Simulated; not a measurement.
Values are calculated unless marked as measured or tabulated.
All-electron atom: the protactinium ion Pa69+ in [Ar] 3d4 (the NIST ground configuration).

Code: a radial shooting solver on a logarithmic mesh with Libxc functionals. Model: scalar-relativistic Kohn-Sham, PBE, spin-unpolarised, spherical densities, point nucleus.

Energy parts (Ry):
part                        energy
total                  -44036.7143
kinetic                 53163.2273
electron-nucleus      -101721.1022
Hartree                  5046.7717
exchange-correlation     -525.6110

Orbitals (lengths in bohr, moments of r in powers of bohr; r(max) is where P^2 peaks):
| orbital | occ. | eigenvalue (Ry) | r(max) | <r> | <1/r> |
|---|---|---|---|---|---|
| 1s | 2 | -8701.638 | 0.008272 | 0.01385 | 120.7 |
| 2s | 2 | -1929.930 | 0.04895 | 0.05791 | 28.57 |
| 2p | 6 | -1673.082 | 0.04170 | 0.05374 | 23.95 |
| 3s | 2 | -733.4343 | 0.1353 | 0.1440 | 11.04 |
| 3p | 6 | -660.1683 | 0.1366 | 0.1459 | 9.739 |
| 3d | 4 | -604.3212 | 0.1101 | 0.1307 | 9.054 |
| 4s | 0 | -378.3591 | 0.2764 | 0.2756 | 5.633 |
| 4p | 0 | -349.5690 | 0.2862 | 0.2842 | 5.129 |

The highest occupied level is 3d at -8222.2 eV. Summed over all electrons, <r^2> = 0.3040 bohr^2, which gives a Langevin (diamagnetic) susceptibility term of -0.241 x 10^-6 cm^3/mol. The density falls to 0.001 e/bohr^3 at r = 0.49 bohr. For comparison, the ionisation energy in NIST's Atomic Spectra Database is 8410 eV (theoretical). In exact Kohn-Sham theory the highest level is minus the ionisation energy, but local and semilocal functionals leave it too shallow, through self-interaction and a potential that decays too fast; potentials with the right tail come closer.

Beside tabulated values, note that spin-unpolarised runs miss the spin-polarisation part of the exchange energy of open shells, and scalar-relativistic runs lack spin-orbit coupling.

Run time: the calculation behind this took 0.09 s of wall time on one thread (processor not recorded).
